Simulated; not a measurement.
The numbers below are computed, except where a source is named.
Species: the promethium ion Pm3+. Configuration: [Xe] 4f4.

Code: a radial shooting solver on a logarithmic mesh with Libxc functionals. Model: Dirac Kohn-Sham, exchange-only LDA, spin-unpolarised, spherical densities, finite nucleus; open shells fill j = l - 1/2 first; Fermi nuclear charge, rms radius 4.962 fm.

Energy parts (hartree):
| part | energy |
|---|---|
| total | -10012.1597 |
| kinetic | 10827.5135 |
| electron-nucleus | -24449.2910 |
| Hartree | 3825.2527 |
| exchange | -215.6350 |

Orbitals (lengths in bohr, moments of r in powers of bohr; r(90%) holds 90 % of the orbital's charge):
| orbital | occ. | eigenvalue (hartree) | r(90%) | <1/r> |
|---|---|---|---|---|
| 1s1/2 | 2 | -1652.156 | 0.0419 | 67.36 |
| 2s1/2 | 2 | -269.4232 | 0.153 | 15.98 |
| 2p1/2 | 2 | -255.3129 | 0.136 | 15.97 |
| 2p3/2 | 4 | -234.7532 | 0.144 | 14.29 |
| 3s1/2 | 2 | -59.58689 | 0.383 | 5.794 |
| 3p1/2 | 2 | -53.52019 | 0.376 | 5.713 |
| 3p3/2 | 4 | -49.38941 | 0.393 | 5.291 |
| 3d3/2 | 4 | -38.79805 | 0.366 | 5.166 |
| 3d5/2 | 6 | -37.90216 | 0.371 | 5.060 |
| 4s1/2 | 2 | -12.69078 | 0.852 | 2.420 |
| 4p1/2 | 2 | -10.38104 | 0.884 | 2.316 |
| 4p3/2 | 4 | -9.46972 | 0.926 | 2.173 |
| 4d3/2 | 4 | -5.65979 | 1.02 | 1.956 |
| 4d5/2 | 6 | -5.49713 | 1.04 | 1.921 |
| 4f5/2 | 4 | -1.11576 | 1.60 | 1.393 |
| 4f7/2 | 0 | -1.09637 | 1.62 | 1.379 |
| 5s1/2 | 2 | -2.48952 | 2.02 | 0.9485 |
| 5p1/2 | 2 | -1.84438 | 2.27 | 0.8440 |
| 5p3/2 | 4 | -1.70914 | 2.39 | 0.7953 |
| 5d3/2 | 0 | -0.85812 | 3.35 | 0.5707 |
| 5d5/2 | 0 | -0.84442 | 3.40 | 0.5615 |
| 5f5/2 | 0 | -0.31860 | 7.34 | 0.2555 |
| 5f7/2 | 0 | -0.31795 | 7.36 | 0.2551 |
| 6s1/2 | 0 | -0.76285 | 4.60 | 0.3966 |
| 6p1/2 | 0 | -0.60012 | 5.33 | 0.3449 |
| 6p3/2 | 0 | -0.57481 | 5.53 | 0.3311 |

The highest occupied level is 4f5/2 at -30.361 eV. Summed over all electrons, <r^2> = 37.00 bohr^2, which gives a Langevin (diamagnetic) susceptibility term of -29.3 x 10^-6 cm^3/mol.

Run time: the calculation behind this took 0.17 s (wall time) on one thread (processor not recorded).
